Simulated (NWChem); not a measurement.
|  | SMILES | formula | geometry optimised at |
|---|---|---|---|
| A | C=C[SiH](F)Cl | C2H4ClFSi | PBE0/def2-SVP |
| B | O[SiH](F)Cl | SiH2OClF | PBE0/def2-SVP |
| C | O[Si](S)(C)O | CH6O2SSi | B3LYP/6-31G* (spherical d) |
| D | O([Si@H](N)F)C#N | CH3FN2OSi | PBE0/def2-SVP |

### Question
Rank by dipole moment, lowest first, as NWChem gives it at TPSSh/6-31G*. Flexible species stand in one conformer each, which need not be the lowest.

### Answer
C (0.88 D), B (1.24 D), A (2.70 D), D (6.47 D)
